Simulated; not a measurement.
# Molecular dynamics of Li

input.yaml

```yaml
crystal:
  lattice:
    - [7.094447, 0.0, 0.0]
    - [0.0, 7.094447, 0.0]
    - [0.0, 0.0, 7.094447]
  atoms:
    - { symbol: Li, position: [0.0, 0.0, 0.0] }
    - { symbol: Li, position: [0.5, 0.0, 0.0] }
    - { symbol: Li, position: [0.0, 0.5, 0.0] }
    - { symbol: Li, position: [0.0, 0.0, 0.5] }
    - { symbol: Li, position: [0.25, 0.25, 0.25] }
    - { symbol: Li, position: [0.5, 0.5, 0.0] }
    - { symbol: Li, position: [0.5, 0.0, 0.5] }
    - { symbol: Li, position: [0.75, 0.25, 0.25] }
    - { symbol: Li, position: [0.0, 0.5, 0.5] }
    - { symbol: Li, position: [0.25, 0.75, 0.25] }
    - { symbol: Li, position: [0.25, 0.25, 0.75] }
    - { symbol: Li, position: [0.5, 0.5, 0.5] }
    - { symbol: Li, position: [0.75, 0.75, 0.25] }
    - { symbol: Li, position: [0.75, 0.25, 0.75] }
    - { symbol: Li, position: [0.25, 0.75, 0.75] }
    - { symbol: Li, position: [0.75, 0.75, 0.75] }
basis:
  ecutwfc: 420.0
kpoints:
  mp_grid: { grid: [2, 2, 2] }
hamiltonian:
  xc: pbe
scf:
  occupations: { method: fermi_dirac, width: 0.16 }
  lower_state_search: "off"
md:
  timestep: 1
  n_steps: 600
  ensemble: nvt_langevin
  temperature: 300.0
  initial_velocities: maxwell_boltzmann
  seed: 253965
  friction: 0.02
  temperature_schedule: [{ n_steps: 600, end_temperature: 1800.0 }]
```

Command:

```bash
$ dft run input.yaml --threads 1 --pin off --max-ram 3072MiB --backend cpu --events-out ev --progress --plain --runs-dir out
```

It starts from a structure without forces on its atoms.

Output, in part (step lines):

```
md step     0: t =     0.00 fs  T =   281.2 K (target 300.0 K)  F+E_penalty+E_count = -3274.95476463 eV  E_kin = 0.581670 eV  (6 SCF iters)
md step     1: t =     1.00 fs  T =   293.2 K (target 301.2 K)  F+E_penalty+E_count = -3274.95399320 eV  E_kin = 0.606336 eV  (6 SCF iters)
md step     2: t =     2.00 fs  T =   273.9 K (target 303.8 K)  F+E_penalty+E_count = -3274.95180178 eV  E_kin = 0.566403 eV  (6 SCF iters)
md step     3: t =     3.00 fs  T =   288.3 K (target 306.2 K)  F+E_penalty+E_count = -3274.94828729 eV  E_kin = 0.596218 eV  (6 SCF iters)
md step     4: t =     4.00 fs  T =   314.4 K (target 308.8 K)  F+E_penalty+E_count = -3274.94316074 eV  E_kin = 0.650227 eV  (6 SCF iters)
md step     5: t =     5.00 fs  T =   297.6 K (target 311.2 K)  F+E_penalty+E_count = -3274.93645074 eV  E_kin = 0.615494 eV  (4 SCF iters)
md step     6: t =     6.00 fs  T =   311.3 K (target 313.8 K)  F+E_penalty+E_count = -3274.92819754 eV  E_kin = 0.643805 eV  (4 SCF iters)
md step     7: t =     7.00 fs  T =   291.0 K (target 316.2 K)  F+E_penalty+E_count = -3274.91841759 eV  E_kin = 0.601763 eV  (4 SCF iters)
[... lines left out ...]
md step   599: t =   599.00 fs  T =  1785.8 K (target 1796.2 K)  F+E_penalty+E_count = -3270.25849192 eV  E_kin = 3.693414 eV  (5 SCF iters)
md step   600: t =   600.00 fs  T =  1697.9 K (target 1798.8 K)  F+E_penalty+E_count = -3270.27685222 eV  E_kin = 3.511488 eV  (6 SCF iters)
```

The steps, from the saved trajectory:

| time (fs) | T (K) | potential energy less start (eV) |
| --- | --- | --- |
| 0.0 | 281 | 0.000 |
| 20.0 | 271 | 0.274 |
| 40.0 | 267 | 0.654 |
| 60.0 | 416 | 0.710 |
| 80.0 | 449 | 0.583 |
| 100.0 | 410 | 0.720 |
| 120.0 | 382 | 0.905 |
| 140.0 | 667 | 0.921 |
| 160.0 | 635 | 1.365 |
| 180.0 | 789 | 1.785 |
| 200.0 | 1050 | 1.557 |
| 220.0 | 893 | 1.550 |
| 240.0 | 904 | 1.566 |
| 260.0 | 929 | 1.544 |
| 280.0 | 1155 | 1.601 |
| 300.0 | 894 | 1.994 |
| 320.0 | 1067 | 2.312 |
| 340.0 | 794 | 2.652 |
| 360.0 | 769 | 2.315 |
| 380.0 | 1124 | 2.648 |
| 400.0 | 923 | 3.073 |
| 420.0 | 1240 | 2.609 |
| 440.0 | 1821 | 2.507 |
| 460.0 | 2421 | 3.195 |
| 480.0 | 1248 | 4.300 |
| 500.0 | 1488 | 3.774 |
| 520.0 | 1733 | 3.751 |
| 540.0 | 1392 | 4.178 |
| 560.0 | 2026 | 4.174 |
| 580.0 | 2203 | 4.720 |
| 600.0 | 1698 | 4.678 |

All steps were run. The schedule's set-point averaged 1425 K over the second half and the system 1437 K. A run of 0.6 ps of so small a system gives no equilibrium averages. Limits of this set-up: coarse k mesh.

Mean squared displacements from the first frame to the last, about the centre of mass: Li 2.90 Å².

Last frame:

```xyz
16
Lattice="7.0944 0.0000 0.0000 0.0000 7.0944 0.0000 0.0000 0.0000 7.0944" Properties=species:S:1:pos:R:3
Li 0.411 1.173 0.068
Li 2.937 0.093 -0.809
Li 1.448 5.311 -2.417
Li 0.189 2.535 4.134
Li 1.678 1.778 2.028
Li 3.191 4.436 -0.192
Li 4.966 2.375 3.301
Li 7.311 3.522 -0.191
Li -0.979 5.098 1.550
Li 1.374 5.327 2.375
Li 3.057 2.552 4.199
Li 3.787 4.140 2.508
Li 6.030 7.592 1.839
Li 4.512 2.245 6.920
Li 4.280 6.164 4.266
Li 5.915 4.987 5.701
```

Run time: 27 min on 1 thread of Intel(R) Xeon(R) Platinum 8488C (Sapphire Rapids), on a shared host, peak memory 0.63 GiB.
